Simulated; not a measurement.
`F[SiH](Cl)O[SiH3]` + `CC` → `CC[SiH](Cl)O[SiH3]` + H–F at 400 K and 1 bar (formal exchange of groups at the Si–F bond).

Calculated with an electronic-structure code (gas phase, PBE0-D4/def2-TZVP geometries, no zero-point term in ΔE). CCSD(T)/CBS is the MP2 limit (def2-TZVPP, def2-QZVPP) plus CCSD(T) − MP2 in def2-TZVPP, frozen cores. This one scheme is used for every species. One conformer a species, not always the lowest.

```tsv
species	CCSD(T)/CBS energy (Eh)	H − E (kJ/mol)	S (J/(mol·K))
`F[SiH](Cl)O[SiH3]`	-1215.52253	150.0	418.5
`CC`	-79.71954	213.5	244.3
`CC[SiH](Cl)O[SiH3]`	-1194.79013	324.9	479.6
H–F	-100.39570	36.5	182.2
```

H − E and S are ideal-gas, rigid-rotor, harmonic terms from PBE0-D4/def2-TZVP, for one conformer and one mirror image of each species. 1 Eh = 2625.50 kJ/mol, R = 8.31446 J/(mol·K).

Question: By hand: ΔE, ΔH, ΔS and ΔG.

Answer: ΔE = (-1194.79013) + (-100.39570) − (-1215.52253) − (-79.71954) = 0.05624 Eh = 147.7 kJ/mol. Δ(H − E) = 324.9 + 36.5 − 150.0 − 213.5 = -2.1, so ΔH = 145.6 kJ/mol. ΔS = 479.6 + 182.2 − 418.5 − 244.3 = -1.0 J/(mol·K). ΔG = 145.6 − 400 × (-1.0)/1000 = 146.0 kJ/mol.

Question: By hand: the equilibrium constant, and the temperature at which ΔG would vanish if ΔH and ΔS stayed fixed.

Answer: log₁₀ K = −ΔG/(RT ln 10) = -19.1. ΔH and −TΔS have one sign here, so there is no such temperature. One of them is within its doubt of zero, so this could turn.

The number of gas molecules stays the same, so ΔS is small and ΔH decides. A doubt of 5 kJ/mol in ΔE shifts log₁₀ K by 0.7 here. Other conformers and mirror images would add mixing entropy, several J/(mol·K) or more a flexible species. Modes under 60 cm⁻¹, often nearly free rotors, make the harmonic entropy too high. These are equilibria of isolated gas molecules and say nothing of rates. Largest T1 diagnostic: 0.011 (customary marks: 0.02 for closed shells, 0.045 for open ones).

Wall-clock times of runs on species here (2 to 15 atoms): PBE0-D4/def2-TZVPP single point (4 runs), 0.15 to 4.5 s each on 2 to 4 threads, plus one NVIDIA H100 GPU for one of the runs; CCSD(T)/def2-QZVPP single point (2 runs), 0.75 s to 4.8 min each on 2 threads. The processor was Arm Neoverse V2 (where recorded). Some hosts and some GPUs were shared, so the times are rough. The program was a development build.
